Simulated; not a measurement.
Consider the formal loss of a carbene: `COB(S)OC` → `[CH2]` (triplet) + `COB(O)S`.

Calculated with an electronic-structure code (gas phase, PBE0-D4/def2-TZVP geometries, no zero-point term in ΔE). CCSD(T)/CBS adds triple-zeta CCSD(T) − MP2 to the extrapolated MP2 energy (def2 sets, frozen cores). This one scheme is used for every species. DFT in def2-TZVPP. B3LYP here is the variant with VWN-RPA as its local correlation; programs differ in this. Triplets are unrestricted, without spin–orbit coupling. Each species was taken in one conformer, which may not be the lowest.

```csv
level,ΔE (kJ/mol),difference from CCSD(T)/CBS
PBE0-D4,379.7,-2.3
B3LYP-D4,380.7,-1.3
ωB97M-V,386.0,4.0
HF/def2-TZVPP,244.2,-137.8
MP2/def2-TZVPP,380.5,-1.5
CCSD(T)/def2-TZVPP,372.5,-9.5
HF/def2-QZVPP,244.6,-137.4
MP2/def2-QZVPP,386.1,4.1
HF/CBS(def2),244.7,-137.3
CCSD/CBS(def2),371.1,-10.9
CCSD(T)/CBS,382.0,0
```

Largest T1 diagnostic among the species: 0.012.

In def2-TZVPP, CCSD(T) changes the Hartree–Fock value by +128.3 kJ/mol (the triples alone add +10.9 kJ/mol) and MP2 changes it by +136.2 kJ/mol. The D4 term adds +9.7 kJ/mol with B3LYP and +5.4 kJ/mol with PBE0; it sums over pairs of atoms, weighted by their polarisabilities, and B3LYP, whose exchange is more repulsive, gets the larger term.

CCSD(T)/CBS has its own doubt, a few kJ/mol and more with outer-core shells, so smaller differences from it don't rank the levels.

Wall-clock times of runs on species here (3 to 13 atoms): B97M-V/def2-TZVPP single point, 1.1 s on 2 threads; PBE0-D4/def2-TZVP relaxation (3 runs), 2.4 to 59 s each on 2 threads, plus one NVIDIA H100 GPU for 2 of the runs. The processor was AMD EPYC 7R13. The hosts and some GPUs were shared with other jobs. The program was a development build.
